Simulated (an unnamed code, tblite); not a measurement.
Cost and result up the ladder for MoO2(NMe2)2 (C₄H₁₂MoN₂O₂) (21 atoms). Total charge 0; singlet. Geometry: PBE-D4/def2-SVP.

```xyz
21

Mo   -0.6970   -1.1238    0.1692
O    -1.9037   -1.2542    1.3811
O    -0.4236   -2.5003   -0.8169
N     0.9883   -0.6990    1.0596
C     2.2859   -1.0139    0.4860
C     1.0527    0.0447    2.3072
H     2.8405   -0.0912    0.1925
H     2.1723   -1.6517   -0.4118
H     2.9182   -1.5634    1.2221
H     0.0407    0.1783    2.7360
H     1.6756   -0.4972    3.0568
H     1.5071    1.0532    2.1617
N    -1.2048    0.3500   -1.0069
C    -0.7445    0.4527   -2.3821
C    -1.9943    1.4841   -0.5565
H    -1.6041    0.6132   -3.0741
H    -0.2249   -0.4747   -2.6914
H    -0.0422    1.3090   -2.5176
H    -2.3856    1.3075    0.4640
H    -1.3935    2.4242   -0.5438
H    -2.8631    1.6525   -1.2351
```

The unnamed code on 2 threads of AMD EPYC 7R13 on a shared host and a share (18 GiB) of an NVIDIA H100 80GB HBM3; xTB runs through tblite. Times are rough, summed over both states, and most runs start from the orbitals of an earlier one. PBE0-D4/def2-TZVP serves as the yardstick here, not as an exact answer. The other state is a triplet.

In the def2 sets Mo takes a core potential; there is no spin–orbit coupling. The xTB rows come from tblite.

xTB has no spin-polarisation term.

| level | functions | wall time | vertical triplet (eV) | difference from PBE0-D4/def2-TZVP (eV) |
| --- | --- | --- | --- | --- |
| GFN2-xTB | 53 | – | 3.64 | 0.62 |
| GFN1-xTB | 65 | – | 3.56 | 0.54 |
| PBE-D4/def2-TZVP | 360 | 28 s | 3.17 | 0.15 |
| r2SCAN-D4/def2-TZVP (with forces) | 360 | 28 s | 3.10 | 0.08 |
| PBE0-D4/def2-TZVP | 360 | 33 s | 3.02 | 0.00 |
